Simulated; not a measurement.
Xe IX, 46 electrons, occupied as [Kr] 4d9.75 5d0.25 (fractional occupations, a model configuration).

Method: scalar-relativistic Kohn-Sham, AM05, spin-polarised, spherical densities, finite nucleus; open shells are filled with parallel spins first (spin-orbit coupling, left out, can overturn this in heavy ions); Fermi nuclear charge, rms radius 4.7859 fm; computed with a radial shooting solver on a logarithmic mesh with Libxc functionals.

Energy parts (hartree):
| part | energy |
|---|---|
| total | -7424.80223 |
| kinetic | 7806.54706 |
| electron-nucleus | -17779.53174 |
| Hartree | 2725.46315 |
| exchange-correlation | -177.28070 |

Orbitals (lengths in bohr, moments of r in powers of bohr; r(max) is where P^2 peaks):
orbital  occ.  eigenvalue (hartree)      <r^4>      <r^2>   r(max)
1s up       1             -1266.146  2.440e-06  0.0009651  0.01717
1s down     1             -1266.146  2.440e-06  0.0009651  0.01717
2s up       1             -200.7047  0.0004130    0.01551  0.09704
2s down     1             -200.7005  0.0004130    0.01551  0.09704
2p up       3             -180.6076  0.0002990    0.01229  0.07782
2p down     3             -180.6043  0.0002989    0.01229  0.07782
3s up       1             -44.40613    0.01752     0.1074   0.2792
3s down     1             -44.40350    0.01752     0.1074   0.2792
3p up       3             -37.91395    0.01835     0.1075   0.2730
3p down     3             -37.91107    0.01834     0.1075   0.2730
3d up       5             -28.27240    0.01580    0.09321   0.2257
3d down     5             -28.26850    0.01579    0.09320   0.2257
4s up       1             -11.38880     0.4779     0.5728   0.6595
4s down     1             -11.37769     0.4778     0.5727   0.6595
4p up       3              -9.31415     0.6335     0.6511   0.6909
4p down     3              -9.30304     0.6332     0.6510   0.6909
4d up       5              -6.26617      1.104     0.8297   0.7411
4d down  4.75              -6.25470      1.101     0.8290   0.7411
5d up    0.25              -2.70822      29.72      4.592    1.919
5d down     0              -2.68785      30.10      4.616    1.919

The highest occupied level is 5d up at -73.694 eV. The density falls to 0.001 e/bohr^3 at r = 2.67 bohr. Summed over all electrons, <r^2> = 16.19 bohr^2, which gives a Langevin (diamagnetic) susceptibility term of -12.8 x 10^-6 cm^3/mol. Spin moment in Bohr magnetons: 0.5. The electron density at the nucleus is 2.797e+05 e/bohr^3 (large components only).

Run time: the run behind this took 0.16 s (wall time) on one thread (processor not recorded).
